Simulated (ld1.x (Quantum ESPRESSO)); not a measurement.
**Scattering properties, PAW potential for technetium (Tc)**

- Element: Tc
- Generator: ld1.x (Quantum ESPRESSO) 7.5
- Type: PAW
- Functional: PBE
- Relativity: scalar-relativistic
- Frozen core: [Ar] 3d10
- Valence charge: 15
- Reference configuration: 4s2 4p6 4d5 5s1.75 5p0 (charge +0.25)
- Partial waves: 4s (bound): rcut 1.35, rcutus 1.45 bohr; 5s (bound): rcut 1.35, rcutus 1.45 bohr; 4p (bound): rcut 1.85, rcutus 2.20 bohr; 5p (bound, empty): rcut 1.85, rcutus 2.20 bohr; 4d (bound): rcut 1.30, rcutus 1.65 bohr; 4d channel at 2.05 Ry: rcut 1.30, rcutus 1.65 bohr; 4f channel at 0.1 Ry: rcut 1.90, rcutus 2.10 bohr; 4f channel at 1.2 Ry: rcut 1.90, rcutus 2.10 bohr
- Local potential: all-electron potential smoothed inside 1.30 bohr (lloc = -1)
- Core correction: Bessel-smoothed model core, default radius (core density twice the valence density)
- Augmentation charge: PSQ, inside the norm-conserving radii

The phase is arctan(r·u′/u) with u = r·R(r), unwrapped; energies in Ry, scanned from -8 to 5 Ry. A pole is an energy at which the radial function vanishes at the test radius. The pseudo phase is shifted by a multiple of π to meet the all-electron one at the reference energy, and phase errors are pseudo minus all-electron; the curves can meet again beyond the range given. Levels narrower than the energy grid can be missing from the lists of poles.

Question: For each channel, where are the poles, and over which energies does the pseudopotential scatter like the atom?

Answer:

```tsv
channel	radius (bohr)	reference energy (Ry)	poles, all-electron	poles, pseudo	unbroken range about the reference energy with phases within 0.05 rad	phase error 1 Ry above the reference energy (rad)
s	2.39	-0.48	-5.46, 3.43	-5.46, 3.37	the whole range	-0.001
p	2.39	-0.20	-3.31, 4.87	-3.36, 3.43	-3.0 to 0.5	-0.126
d	2.39	-0.62	-0.00	-0.00	the whole range	+0.000
f	2.39	0.10	3.43	3.18, 4.13	below 3.2	+0.000
```

The ghost test of this file was not conclusive. Its overlap operator is not positive definite in a basis up to 400 Ry (lowest eigenvalue p -0.45), so the file is unfit for use: the generalised eigenproblem breaks down once the basis is large enough, and its test numbers describe a broken file.

Phases in the p channel:

```tsv
E (Ry)	all-electron	pseudo
-8.00	1.409	1.416
-7.52	1.403	1.411
-7.04	1.396	1.405
-6.56	1.387	1.398
-6.08	1.376	1.391
-5.60	1.363	1.382
-5.12	1.345	1.372
-4.64	1.317	1.359
-4.16	1.256	1.342
-3.68	0.766	1.460
-3.20	-1.643	-1.698
-2.72	-1.752	-1.788
-2.24	-1.802	-1.826
-1.76	-1.847	-1.863
-1.28	-1.899	-1.909
-0.80	-1.969	-1.973
-0.32	-2.078	-2.079
0.16	-2.276	-2.281
0.64	-2.695	-2.765
1.12	-3.454	-3.672
1.60	-4.051	-4.239
2.08	-4.330	-4.473
2.56	-4.472	-4.593
3.04	-4.557	-4.667
3.52	-4.614	-4.721
4.00	-4.656	-4.765
4.48	-4.689	-4.804
4.96	-4.718	-4.843
```

The run behind this took 1.8 s of wall time on one thread (processor not recorded).
